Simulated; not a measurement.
Reactions of CH₇AlGe (`[CH3][AlH][GeH3]`).

Calculated with an electronic-structure code (gas phase, PBE0-D4/def2-TZVP geometries, no zero-point term in ΔE). CCSD(T)/CBS is the MP2 limit (def2-TZVPP, def2-QZVPP) plus CCSD(T) − MP2 in def2-TZVPP, frozen cores. This one scheme is used for every species, atoms too. Open shells (•) are unrestricted, without spin–orbit coupling. Spin–orbit coupling would lower the free atoms: a little for Al, C; clearly for Ge. Bonds to Ge are less sure, by a few kJ/mol each and by 10 to 20 or more in all where they break to atoms, as the def2 sets lack core-valence functions. Scalar relativity is left out up to krypton. Each species was taken in one conformer, which may not be the lowest.

```
                                                        reaction  MP2/CBS(def2) (eV)
                      `[CH3][AlH][GeH3]` → Al• + C• + Ge• + 7 H•               30.58
            `[CH3][AlH][GeH3]` + CH₃OH → `C[O][AlH][GeH3]` + CH₄               -1.55
              `[CH3][AlH][GeH3]` + HCl → `[Cl][AlH][GeH3]` + CH₄               -1.87
`[CH3][AlH][GeH3]` + `BNC=C` → `B[N]([GeH3])C=C` + `[CH3][AlH2]`                0.24
               `[CH3][AlH][GeH3]` + H–F → `[F][AlH][GeH3]` + CH₄               -2.02
```

Problem. Give the CCSD(T)/CBS values in the same order. (An estimate is asked.)

Solution. The program gave: 30.86, -1.52, -1.82, 0.32, -2.00 eV.

Largest T1 diagnostic: 0.018, for Al•.

Wall-clock times of runs on species here (2 to 13 atoms): PBE0-D4/def2-TZVPP single point (11 runs), 0.15 to 9 s each on 2 to 4 threads, plus one NVIDIA H100 GPU for one of the runs; PBE0-D4/def2-TZVP vibrational analysis (9 runs), 1.2 s to 2 min each on 2 to 4 threads. They ran on various AMD EPYC and Arm Neoverse processors (where recorded). Some hosts and some GPUs were shared with other jobs. The program was a development build.
